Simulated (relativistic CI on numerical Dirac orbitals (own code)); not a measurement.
## A ladder of approximations for the levels of N³⁺

Calculated with a relativistic CI code on KLI orbitals (one set per configuration, finite nucleus), adding one ingredient at a time: step 1, Dirac-Coulomb, each configuration alone; step 2, with Breit and QED terms; step 3, with configuration mixing; step 4, with scaled Slater integrals (0.85); step 5, with a P86 correlation estimate; step 6, tied to the ionisation limit. P86 is a density functional for the correlation energy, evaluated here for each configuration and added to its levels. Step 6 ties configurations made of the next ion and one excited electron to the ionisation energy of NIST ASD (77.4735 eV, measured): they move by +783 cm⁻¹, and those with a non-penetrating f or g electron also take the P86 value of the least penetrating other one.

CI space (outside the closed core 1s2): 2s², 2s2p, 2p², 2s3s, 2s3p, 2s3d, 2p3s, 2p3p, 2s4s, 2p3d, 2s4p, 2s4d, 2s4f, 2s5s, 2s5p, 2s5d.

Computed minus measured energy above the ground level, in cm⁻¹, for 26 of the 55 excited levels that pair in every step (one J of a term):

| Configuration | Term | J | Measured | Step 1 | Step 2 | Step 3 | Step 4 | Step 5 | Step 6 |
| --- | --- | --- | --- | --- | --- | --- | --- | --- | --- |
| 2s2p | 3P° | 0 | 67209 | -16883 | -16882 | 646 | -811 | 296 | 1078 |
| 2s2p | 1P° | 1 | 130694 | -5559 | -5588 | 8622 | -3181 | -2055 | -1278 |
| 2p² | 3P | 0 | 175535 | -15575 | -15605 | 2359 | -386 | 1768 | 1768 |
| 2p² | 1D | 2 | 188882 | -7129 | -7197 | 6252 | 1509 | 3676 | 3685 |
| 2s3s | 3S | 1 | 377285 | -16307 | -16361 | -1123 | -4223 | -1239 | -469 |
| 2s3s | 1S | 0 | 388855 | -13696 | -13748 | -757 | -5565 | -2558 | -1802 |
| 2s3p | 1P° † | 1 | 404522 | -10784 | -10847 | 121 | -2950 | 439 | 1176 |
| 2s3p | 3P° | 0 | 405972 | -17074 | -17127 | -682 | -4448 | -1096 | -322 |
| 2s3d | 3D | 1 | 420046 | -16723 | -16789 | -54 | -3739 | -998 | -225 |
| 2s3d | 1D | 2 | 429160 | -16955 | -17025 | 2617 | -3281 | -543 | 227 |
| 2p3s | 3P° | 0 | 465292 | -17431 | -17487 | 296 | -3774 | 351 | 353 |
| 2p3s | 1P° | 1 | 473029 | -18950 | -19038 | 2395 | -3356 | 774 | 868 |
| 2p3p | 1P | 1 | 480884 | -17836 | -17928 | 65 | -2915 | 1477 | 1477 |
| 2p3p | 3D | 2 | 484595 | -18606 | -18691 | 530 | -3244 | 1126 | 1137 |
| 2s4s | 1S | 0 | 495058 | -14063 | -14125 | -1091 | -5495 | -670 | -49 |
| 2p3d | 3F° | 2 | 495406 | -14666 | -14745 | 604 | -2242 | 2143 | 2024 |
| 2s4p | 3P° | 2 | 503680 | -16619 | -16687 | -1060 | -5087 | -364 | 159 |
| 2p3d | 3D° | 1 | 505554 | -17728 | -17820 | 174 | -4270 | -239 | -238 |
| 2s4p | 1P° | 1 | 507028 | -18276 | -18343 | 954 | -4172 | 698 | 1366 |
| 2s4d | 1D | 2 | 514648 | -18518 | -18587 | 611 | -4470 | -135 | 646 |
| 2s4f | 3F° | 2 | 516553 | -21407 | -21475 | -851 | -5752 | 1478 | 268 |
| 2s5s | 3S | 1 | 544813 | -19310 | -19376 | -1219 | -5546 | -144 | 638 |
| 2s5s | 1S | 0 | 546731 | -19094 | -19159 | 1627 | -3963 | 1380 | 2129 |
| 2s5p | 1P° | 1 | 550233 | -18694 | -18762 | 196 | -4564 | 889 | 1663 |
| 2s5d | 3D | 3 | 552791 | -19395 | -19465 | -1467 | -5769 | -678 | 105 |
| 2s5d | 1D | 2 | 554301 | -19168 | -19237 | -426 | -5166 | -86 | 696 |

† marks a pair whose pairing or tabulated value may be wrong; purities and energies in the reasons are those of step 4. The reasons (energies in cm⁻¹) are:
- Under 70 % of the computed level belongs to the term named: 2s3p ¹P°1 at 404522 (60 %).

Mean absolute errors in cm⁻¹, over all paired levels and for the first 12 configurations († where doubtful pairs are among them):

| Configuration, levels | Step 1 | Step 2 | Step 3 | Step 4 | Step 5 | Step 6 |
| --- | --- | --- | --- | --- | --- | --- |
| all, 55 | 17353 | 17425 | 1708 | 3849 | 1148 | 1041 |
| all but the doubtful, 52 | 17290 | 17362 | 1591 | 3653 | 995 | 886 |
| 2s2p, 4 | 14036 | 14061 | 2637 | 1407 | 732 | 1125 |
| 2p², 5 | 14994 | 15046 | 5227 | 931 | 1805 | 1808 |
| 2s3s, 2 | 15001 | 15055 | 940 | 4894 | 1898 | 1136 |
| 2s3p, 4 † | 15498 | 15558 | 542 | 4078 | 934 | 540 |
| 2s3d, 3 | 16800 | 16869 | 909 | 3586 | 847 | 226 |
| 2p3s, 4 | 17795 | 17874 | 819 | 3670 | 456 | 481 |
| 2p3p, 9 † | 18840 | 18931 | 2676 | 4646 | 2038 | 2040 |
| 2s4s, 1 | 14063 | 14125 | 1091 | 5495 | 670 | 49 |
| 2p3d, 10 | 17947 | 18047 | 980 | 3642 | 1078 | 971 |
| 2s4p, 4 | 17052 | 17117 | 1036 | 4860 | 446 | 465 |
| 2s4d, 1 | 18518 | 18587 | 611 | 4470 | 135 | 646 |
| 2s4f, 3 | 21415 | 21484 | 848 | 5750 | 1477 | 268 |

The 5 pairs that miss most in step 4, in cm⁻¹. Purity is the weight of the leading LS term in the computed level. A pair is called doubtful where the pairing or the tabulated value may be wrong. Even a pair in which no doubt was found can be wrongly paired or wrongly tabulated, most likely where its miss stands apart from the others of its configuration.

```tsv
Level	Measured	Computed	Miss	Purity (%)	Paired by	Pairing
2p3p ³S1	498046	483684	-14361	70	term	doubtful: the tabulated value was read from a scan
2s4f ³F°2	516553	510800	-5752	88	term	no doubt found
2s4f ³F°3	516561	510810	-5751	88	term	no doubt found
2s4f ³F°4	516572	510824	-5748	88	term	no doubt found
2s5d ³D3	552791	547022	-5769	100	term	no doubt found
```

Measured levels: Moore, Selected Tables of Atomic Spectra, NSRDS-NBS 3, section 4. The table was read from a scan.

Without the doubtful pairs the mean absolute error is lowest at step 6 (886 cm⁻¹). Mixing lowers the computed ground level by 17993 cm⁻¹, with 2p² as its largest admixture.

Time and hardware: 6 timed runs behind this needed up to 0.5 s of wall time each (median under 0.01 s), on one thread of Arm Neoverse N1. The hosts were shared, so the times are rough.
